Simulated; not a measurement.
Q: Coulomb parameter of the 4d shell of the rhodium ion Rh3+ in the model configuration [Kr] 4d4 5p2, as a second difference U = [E(n + 0.5) + E(n - 0.5) - 2 E(n)] / (0.5)^2 with all orbitals relaxed. "Bare": the charge of the atom changes with n. "Screened": the 5p shell takes up the change at fixed total charge, which measures U(4d,4d) + U(5p,5p) - 2 U(4d,5p). Method: scalar-relativistic Kohn-Sham, PBE, spin-unpolarised, spherical densities, finite nucleus; Fermi nuclear charge, rms radius 4.4945 fm; computed with a radial shooting solver on a logarithmic mesh with Libxc functionals. Estimate both.

A: U(bare) = 14.959 eV, U(screened by 5p) = 3.163 eV, against the Slater integral F0(4d,4d) = 19.129 eV with frozen orbitals.

Run times: 5 timed runs behind this needed 0.1 s of wall time each, on one thread (processor not recorded).
